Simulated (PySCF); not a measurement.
N-methylpyrrolidin-2-one, C5H9NO.
SMILES with atom numbers: `[CH3:1][N:2]1[CH2:3][CH2:4][CH2:5][C:6]1=[O:7]` (hydrogens: H8, H9, H10 on C1; H11, H12 on C3; H13, H14 on C4; H15, H16 on C5)

Structure optimised with GFN2-xTB, isolated species.

Give the optimised bond lengths and angles.

```csv
bond,length (pm)
C1–N2,143.5
N2–C3,144.3
C3–C4,153.3
C4–C5,152.8
C5–C6,152.3
C6=O7,121.0
N2–C6,135.0
"C1–H8, C1–H9, C1–H10",109.2
"C3–H11, C3–H12",109.6
"C4–H13, C4–H14",108.9
"C5–H15, C5–H16",109.0
```

Bonds in one row agree within 1 pm and their mean is given. A selection of angles:
```csv
angle,degrees
N2–C1–H8,110.9
N2–C1–H9,110.4
N2–C1–H10,107.6
H8–C1–H9,109.0
C1–N2–C3,121.6
C1–N2–C6,123.8
C3–N2–C6,114.4
N2–C3–C4,103.5
N2–C3–H11,110.4
C4–C3–H11,111.8
C4–C3–H12,112.6
H11–C3–H12,108.2
C3–C4–C5,103.6
C3–C4–H13,109.7
C3–C4–H14,112.2
C5–C4–H13,110.0
C5–C4–H14,112.9
H13–C4–H14,108.4
C4–C5–C6,104.2
C4–C5–H15,111.9
C4–C5–H16,113.7
C6–C5–H15,107.8
C6–C5–H16,111.0
H15–C5–H16,108.1
C5–C6–O7,127.1
N2–C6–C5,107.4
N2–C6–O7,125.5
```

Dihedral angles: C1–N2–C3–C4 168° (antiperiplanar); N2–C3–C4–C5 25° (synperiplanar); C3–C4–C5–C6 -24° (synperiplanar); C4–C5–C6–O7 -166° (antiperiplanar); C1–N2–C6–C5 176° (antiperiplanar). The mirror-image conformer, all signs reversed, is as good.

Of the pairs four or more bonds apart, O7···H10 is among the closest relative to their van der Waals radii: 2.42 Å, 89 % of the sum of Bondi's values. The C–N distances run from 1.350 Å (N2–C6, drawn single) to 1.443 Å (N2–C3, drawn single), a spread of 0.093 Å. The 5-membered ring N2–C3–C4–C5–C6 has internal angles of 103.5° to 114.4° (sum 533°, against 540° for a flat polygon); it is puckered, 0.12 Å rms from its mean plane, widest ring torsion 25°. N2 (amide nitrogen) is planar (angles 123.8°, 121.6° and 114.4°, sum 359.8°, 0.04 Å off the plane of its three neighbours).

Point group: C1 (no symmetry element, even within 0.4 Å). Stationary, but not proved a minimum. The numbers are those of one conformer.

These are computed values.

Cost: the B3LYP/pcJ-1 indirect spin-spin coupling run behind this (16 atoms in its input) took 52 s of wall time on one thread (processor not recorded).
